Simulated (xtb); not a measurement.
xtb input (GFN2-xTB) for SbH3 in a triplet state, which relaxes from the pyramidal start to a planar T shape (the ground state of stibine is the pyramidal closed-shell singlet):

```bash
xtb mol.xyz --gfn 2 --ohess tight --chrg 0 --uhf 2
```
mol.xyz:
```
4

Sb     0.02386537    -0.01346675     0.74811105
H     -0.90744463    -1.01835673    -0.27384091
H     -0.47676646     1.27200837    -0.23701383
H      1.37195467    -0.25555543    -0.22683494
```

Output:

```
-----------------------------------------------------------
     |                   =====================                   |
     |                           x T B                           |
     |                   =====================                   |
     |                         S. Grimme                         |
     |          Mulliken Center for Theoretical Chemistry        |
     |                    University of Bonn                     |
      -----------------------------------------------------------

   xtb is free software: you can redistribute it and/or modify it under
   the terms of the GNU Lesser General Public License as published by
   the Free Software Foundation, either version 3 of the License, or
   (at your option) any later version.

   xtb is distributed in the hope that it will be useful,
   but WITHOUT ANY WARRANTY; without even the implied warranty of
   MERCHANTABILITY or FITNESS FOR A PARTICULAR PURPOSE.  See the
   GNU Lesser General Public License for more details.

   Cite this work as:
   * C. Bannwarth, E. Caldeweyher, S. Ehlert, A. Hansen, P. Pracht,
     J. Seibert, S. Spicher, S. Grimme, WIREs Comput. Mol. Sci., 2020, 11,
     e01493. DOI: 10.1002/wcms.1493

   for GFN2-xTB:
   * C. Bannwarth, S. Ehlert and S. Grimme., J. Chem. Theory Comput., 2019,
     15, 1652-1671. DOI: 10.1021/acs.jctc.8b01176
   for GFN1-xTB:
   * S. Grimme, C. Bannwarth, P. Shushkov, J. Chem. Theory Comput., 2017,
     13, 1989-2009. DOI: 10.1021/acs.jctc.7b00118
   for GFN0-xTB:
   * P. Pracht, E. Caldeweyher, S. Ehlert, S. Grimme, ChemRxiv, 2019, preprint.
     DOI: 10.26434/chemrxiv.8326202.v1
   for GFN-FF:
   * S. Spicher and S. Grimme, Angew. Chem. Int. Ed., 2020, 59, 15665-15673.
     DOI: 10.1002/anie.202004239

   for ALPB and GBSA implicit solvation:
   * S. Ehlert, M. Stahn, S. Spicher, S. Grimme, J. Chem. Theory Comput.,
     2021, 17, 4250-4261. DOI: 10.1021/acs.jctc.1c00471

   for ddCOSMO and CPCM-X implicit solvation:
   * M. Stahn, S. Ehlert, S. Grimme, J. Phys. Chem. A,
     2023, XX, XXXX-XXXX. DOI: 10.1021/acs.jpca.3c04382

   for DFT-D4:
   * E. Caldeweyher, C. Bannwarth and S. Grimme, J. Chem. Phys., 2017,
     147, 034112. DOI: 10.1063/1.4993215
   * E. Caldeweyher, S. Ehlert, A. Hansen, H. Neugebauer, S. Spicher,
     C. Bannwarth and S. Grimme, J. Chem. Phys., 2019, 150, 154122.
     DOI: 10.1063/1.5090222
   * E. Caldeweyher, J.-M. Mewes, S. Ehlert and S. Grimme, Phys. Chem. Chem. Phys.
     2020, 22, 8499-8512. DOI: 10.1039/D0CP00502A

   for sTDA-xTB:
   * S. Grimme and C. Bannwarth, J. Chem. Phys., 2016, 145, 054103.
     DOI: 10.1063/1.4959605

   in the mass-spec context:
   * V. Asgeirsson, C. Bauer and S. Grimme, Chem. Sci., 2017, 8, 4879.
[...]
molecular dipole:
                 x           y           z       tot (Debye)
 q only:        0.076      -0.214       0.034
   full:        0.066      -0.183       0.029       0.499
molecular quadrupole (traceless):
                xx          xy          yy          xz          yz          zz
 q only:       -1.442      -0.720       0.333      -0.077       0.056       1.109
  q+dip:       -0.581      -0.381       0.358      -0.003      -0.046       0.223
   full:       -2.577      -1.372       0.813      -0.111       0.036       1.764

           -------------------------------------------------
          |                Geometry Summary                 |
           -------------------------------------------------

      molecular mass/u    :      124.7836059
   center of mass at/Å    :        0.1372970      -0.3873068       0.0634899
  moments of inertia/u·Å² :        0.2881300E+01   0.7663259E+01   0.1054456E+02
rotational constants/cm⁻¹ :        0.5850704E+01   0.2199799E+01   0.1598704E+01

 * 1 selected distances

     #   Z          #   Z                                           value/Å
     1  51 Sb       3   1 H                                       1.6976156 (max)

 * 1 distinct bonds (by element types)

   Z      Z             #   av. dist./Å        max./Å        min./Å
   1 H   51 Sb          1     1.6976156     1.6976156     1.6976156

           -------------------------------------------------
          |               Frequency Printout                |
           -------------------------------------------------
 projected vibrational frequencies (cm⁻¹)
eigval :       -0.00    -0.00    -0.00     0.00     0.00     0.00
eigval :      436.85   553.58   553.83   791.26  1077.36  1589.01
 reduced masses (amu)
   1:  1.12   2: 55.64   3:117.54   4:112.48   5: 71.33   6:  2.63   7:  2.94   8:  2.93
   9:  2.97  10:  1.74  11:  1.13  12:  1.90
 IR intensities (km·mol⁻¹)
   1:  3.59   2:  0.56   3:  0.05   4:  0.05   5:  0.45   6:  0.04   7:711.34   8:133.24
   9: 96.58  10:160.61  11: 43.17  12:824.18
 Raman intensities (Ä⁴*amu⁻¹)
   1:  0.00   2:  0.00   3:  0.00   4:  0.00   5:  0.00   6:  0.00   7:  0.00   8:  0.00
   9:  0.00  10:  0.00  11:  0.00  12:  0.00
 output can be read by thermo (or use thermo option).
 writing <g98.out> molden fake output.
 recommended (thermochemical) frequency scaling factor: 1.0
           -------------------------------------------------
          |             Thermodynamic Functions             |
           -------------------------------------------------

c2v symmetry found (for desy threshold:  0.10E+00) used in thermo

          ...................................................
          :                      SETUP                      :
          :.................................................:
          :  # frequencies                           6      :
          :  # imaginary freq.                       0      :
          :  linear?                             false      :
          :  only rotor calc.                    false      :
          :  symmetry                              c2v      :
          :  rotational number                       2      :
          :  scaling factor                  1.0000000      :
          :  rotor cutoff                   50.0000000 cm⁻¹ :
          :  imag. cutoff                  -20.0000000 cm⁻¹ :
          :.................................................:

    mode    ω/cm⁻¹     T·S(HO)/kcal·mol⁻¹    T·S(FR)/kcal·mol⁻¹   T·S(vib)
   ------------------------------------------------------------------------
   ------------------------------------------------------------------------

   temp. (K)  partition function   enthalpy   heat capacity  entropy
                                   cal/mol     cal/K/mol   cal/K/mol   J/K/mol
 298.15  VIB   1.35                  477.818      4.673      2.201
         ROT   583.                  888.752      2.981     15.635
Note: The following floating-point exceptions are signalling: IEEE_UNDERFLOW_FLAG IEEE_DENORMAL
normal termination of xtb
         INT   787.                 1366.570      7.654     17.836
         TR   0.135E+28             1481.254      4.968     40.360
         TOT                        2847.8240    12.6220    58.1960   243.4921

       T/K    H(0)-H(T)+PV         H(T)/Eh          T*S/Eh         G(T)/Eh
   ------------------------------------------------------------------------
    298.15    0.453830E-02    0.159334E-01    0.276508E-01   -0.117174E-01
   ------------------------------------------------------------------------

         :::::::::::::::::::::::::::::::::::::::::::::::::::::
         ::                  THERMODYNAMIC                  ::
         :::::::::::::::::::::::::::::::::::::::::::::::::::::
         :: total free energy          -3.619931129140 Eh   ::
         ::.................................................::
         :: total energy               -3.608213759808 Eh   ::
         :: zero point energy           0.011395137908 Eh   ::
         :: G(RRHO) w/o ZPVE           -0.023112507240 Eh   ::
         :: G(RRHO) contrib.           -0.011717369332 Eh   ::
         :::::::::::::::::::::::::::::::::::::::::::::::::::::

optimized geometry written to: xtbopt.xyz

           -------------------------------------------------
          | TOTAL ENERGY               -3.608213759808 Eh   |
          | TOTAL ENTHALPY             -3.592280325488 Eh   |
          | TOTAL FREE ENERGY          -3.619931129140 Eh   |
          | GRADIENT NORM               0.000056466661 Eh/α |
          | HOMO-LUMO GAP               4.275012280801 eV   |
           -------------------------------------------------

------------------------------------------------------------------------
------------------------------------------------------------------------
 total:
 SCF:
 ANC optimizer:
 analytical hessian:
```
